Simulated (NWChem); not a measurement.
```
                     SMILES   formula       geometry optimised at
-  ------------------------  --------  --------------------------
A             BrC(Cl)(Cl)Cl    CBrCl3               PBE0/def2-SVP
B                FC=C(Cl)Cl   C2HCl2F  B3LYP/6-31G* (spherical d)
C  [CH3][Nb](=[NH])([F])[F]  CH4F2NNb         PBE-D3(BJ)/def2-SVP
D                        IB      BH2I               PBE0/def2-SVP
```

**Question.** Rank by dipole moment, lowest first, as NWChem gives it at B3LYP/def2-SVP; def2 core potentials past Kr.

**Answer.** A (0.01 D), D (0.29 D), B (1.11 D), C (1.38 D)
